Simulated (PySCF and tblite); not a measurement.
Results of a calculation; reference values are marked as such.
C7H11F, numbered as in [F:1][C@@H:2]1[CH2:3][CH:4]=[CH:5][CH2:6][CH2:7][CH2:8]1.

Conformers came from 60 starts (ETKDG and KDG, MMFF94s, GFN2-xTB); geometries are GFN2-xTB. Free energies are PBE0-D3(BJ)/pcSseg-1 (IEF-PCM, acetonitrile) single points with GFN2-xTB rigid-rotor and vibrational terms (modes under about 100 cm⁻¹ blended into free rotors). Symmetry numbers and mirror images are counted. Conformers within 2.5 kcal/mol (GFN2-xTB free energy) were kept, 4 at most. Of two unlike H on one atom, a is the less shielded (PBE0/pcSseg-1 (IEF-PCM, acetonitrile)). (PySCF 2.14, tblite 0.8.)

An NOE distance is ⟨r⁻⁶⟩^(−1/6) over all pairs of like atoms and, for the average, over conformers.

The 7-ring runs over atoms 2–3–4–5–6–7–8.

```tsv
conformer	shape	weight %
1	7-ring puckered (ring torsions 62, 0, -62, 78, -67, 68, -79°)	76.1
2	7-ring puckered (ring torsions -62, 2, 62, -80, 66, -63, 74°)	17.3
3	7-ring puckered (ring torsions 33, 4, 30, -81, 45, 43, -83°)	6.6
```

Question: Which H–H contacts under 3.5 Å would NOEs report (pairs on one atom left out) at 298.15 K?

Answer: 
```csv
pair,in 1 (Å),in 2 (Å),in 3 (Å),average (Å)
H4 ··· H5,2.39,2.39,2.35,2.39
H3b ··· H4,2.35,2.93,2.35,2.41
H5 ··· H6a,2.34,2.93,2.71,2.41
H6a ··· H7a,2.35,3.04,3.04,2.43
H2 ··· H8a,2.50,2.46,2.39,2.48
H7a ··· H8b,2.49,2.49,2.39,2.48
H7a ··· H8a,2.40,3.05,3.05,2.49
H7b ··· H8a,2.51,2.50,2.38,2.50
H3a ··· H8b,2.42,4.25,2.68,2.51
H6b ··· H8b,2.44,4.25,4.28,2.55
H2 ··· H3b,2.57,2.55,2.57,2.57
H6b ··· H7a,2.57,2.60,2.58,2.57
H6a ··· H7b,2.58,2.60,2.60,2.58
H3a ··· H6b,2.55,5.11,4.37,2.67
H2 ··· H7b,2.57,4.27,3.85,2.68
H5 ··· H6b,2.92,2.34,2.34,2.68
H3a ··· H4,2.93,2.33,2.75,2.73
H6b ··· H7b,3.04,2.35,2.34,2.73
H7b ··· H8b,3.06,2.39,2.55,2.79
H2 ··· H3a,3.06,2.36,3.05,2.81
H2 ··· H8b,3.06,2.40,3.03,2.84
H6a ··· H8a,4.26,2.44,2.68,3.10
H3b ··· H8a,4.22,2.50,4.25,3.24
H2 ··· H4,3.22,4.10,3.46,3.31
H5 ··· H7b,3.22,4.05,4.20,3.33
H3b ··· H6a,5.12,2.55,4.43,3.37
```

Longer pairs under the limit may be missing.

Question: Which contact betrays a minor conformer?

Answer: H3b ··· H6a: 5.12 Å in the leading conformer but 3.37 Å on average, because conformer 2 (17.3 %) brings it to 2.55 Å and r⁻⁶ weighs short distances heavily.

Question: In a model where alignment follows shape alone (order matrix 0.0005 × (3G/tr G − 1)/2, G the second moments of the atom positions; splitting J + 2D), what are the one-bond C–H dipolar couplings D?

Answer: H2 2.6 Hz (3.5 in conformer 1), H3b -1.1 Hz (-2.0 in conformer 1), H3a 2.4 Hz (3.3 in conformer 1), H4 -0.8 Hz (-0.8 in conformer 1), H5 -1.0 Hz (-1.0 in conformer 1), H6b 2.0 Hz (3.3 in conformer 1), H6a -0.9 Hz (-2.1 in conformer 1), H7a -0.4 Hz (-1.5 in conformer 1), H7b 2.3 Hz (3.5 in conformer 1), H8b 2.7 Hz (3.5 in conformer 1), H8a 0.2 Hz (-0.6 in conformer 1).

Run time: the calculation behind this (19 atoms in its input) needed 88 s of wall time on one thread of Arm Neoverse V1. The host was shared with other jobs, which can slow a run.
